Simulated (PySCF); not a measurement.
The PySCF input:
```python
from pyscf import gto, scf, dft

mol = gto.M(
    atom='''
C    -1.025550    0.511417    0.049250
Cl    0.466701   -0.163191   -0.013230
H    -1.780622   -0.294258   -0.070584
''',
    basis='pcseg-1',
    charge=2,
    spin=0,
    verbose=4,
)

mf = dft.RKS(mol)
mf.xc = 'b3lyp'
mf.kernel()
```

### Question
Give the nuclear repulsion energy at the level B3LYP/pcseg-1 (PySCF).

### Answer
39.7890 Eh

### Question
What Mulliken (on the basis functions themselves) charges in atom order does B3LYP/pcseg-1 give?

### Answer
C1 0.59, Cl2 0.98, H3 0.43

### Question
Give the HOMO energy at the level B3LYP/pcseg-1.

### Answer
-27.99 eV

### Question
What is the computed HOMO-LUMO gap (B3LYP/pcseg-1)?

### Answer
4.90 eV

### Question
What is the computed number of basis functions (B3LYP/pcseg-1)?

### Answer
37
